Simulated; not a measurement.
Species: Tl4+. Configuration: [Xe] 4f14 5d9 (the NIST ground configuration). All-electron calculation, scalar-relativistic Kohn-Sham, PBE, spin-polarised, spherical densities, point nucleus; open shells are filled with parallel spins first (spin-orbit coupling, left out, can overturn this in heavy ions). Program: a radial shooting solver on a logarithmic mesh with Libxc functionals.

Radial electron density D(r) = 4 pi r^2 rho(r):

```
   r/bohr * D(r) (the largest magnitude, 153, reaches the edge; | marks zero)
 0.001905 |         *
   0.0022 |           *
 0.002521 |              *
 0.002911 |                *
 0.003336 |                   *
 0.003852 |                      *
 0.004449 |                          *
 0.005097 |                             *
 0.005886 |                                *
 0.006744 |                                   *
 0.007788 |                                     *
 0.008923 |                                       *
  0.01031 |                                        *
  0.01181 |                                        *
  0.01363 |                                       *
  0.01562 |                                     *
  0.01804 |                                    *
  0.02067 |                                   *
  0.02387 |                                    *
  0.02757 |                                      *
  0.03158 |                                          *
  0.03648 |                                               *
  0.04179 |                                                   *
  0.04826 |                                                      *
  0.05529 |                                                     *
  0.06386 |                                                  *
  0.07316 |                                              *
  0.08449 |                                          *
   0.0968 |                                           *
   0.1118 |                                              *
   0.1291 |                                                  *
   0.1479 |                                                  *
   0.1708 |                                             *
   0.1957 |                                     *
    0.226 |                              *
    0.259 |                            *
   0.2991 |                              *
   0.3426 |                                 *
   0.3957 |                                *
   0.4533 |                           *
   0.5236 |                   *
   0.5998 |             *
   0.6927 |          *
      0.8 |        *
   0.9166 |       *
    1.059 |      *
    1.213 |    *
    1.401 |   *
    1.605 | *
    1.853 |*
    2.123 |*
    2.452 *
    2.809 *
    3.244 *
    3.717 *
    4.293 *
```

D(r) has 4 maxima, at r = 0.0108, 0.0502, 0.140, 0.359 bohr, and minima at 0.0210, 0.0901, 0.255 bohr, inside which lie 1.88, 11.02, 29.98 electrons.

The calculation behind this took 0.29 s of wall time on one thread (processor not recorded).
